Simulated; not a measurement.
Someone proposes this structure and relaxes it. Al(Me)2 (intended: SMILES [CH3][Al][CH3]), positions of Al1 and C2 exchanged.

```xyz
9

Al     1.4109     0.1861    -1.1241
C      0.5853    -0.0638     0.7035
H      2.1274    -0.5984    -1.3894
H      1.9522     1.1369    -1.1965
H      0.6530     0.1964    -1.9169
C     -1.3801    -0.1934     1.1539
H     -1.8630    -1.0718     0.7084
H     -1.9549     0.6796     0.8212
H     -1.5308    -0.2715     2.2399
```
Charge 0, spin multiplicity 2.

Level of theory: B3LYP (VWN5)/def2-TZVP, unrestricted as run.

After 31 energy evaluations the energy has fallen by 16.14 eV and it rearranges, SMILES C[CH][AlH2]. Against the start: No longer counted as bonds: Al1–H4 (1.10 → 2.64 Å). Newly counted as bonds: C2–H4 (2.63 → 1.09 Å), C2–C6 (2.02 → 1.49 Å). The end point (Cs): minimum.

Final geometry:
```xyz
9

Al     1.1074    -0.3149    -1.3130
C      0.3714     0.2568     0.3737
H      2.6410    -0.0760    -1.6229
H      1.0189     0.7417     1.1064
H      0.1561    -1.0187    -2.3667
C     -1.0393     0.1224     0.8442
H     -1.6921    -0.3628     0.1162
H     -1.4718     1.1038     1.0830
H     -1.0917    -0.4523     1.7792
```

Another start of this set ends 0.98 eV lower at this level (the intended structure, SMILES [CH3][Al][CH3]; C2v). At the end point <S²> = 0.75. Bonds are judged by distance (1.2 times the sum of covalent radii, 1.32 for bridging hydrogen, 1.5 where pieces are held stiffly; atoms across a flat four-ring of two O, N, S or halogen bridges, and doubly bridged s-block atoms, are not joined).
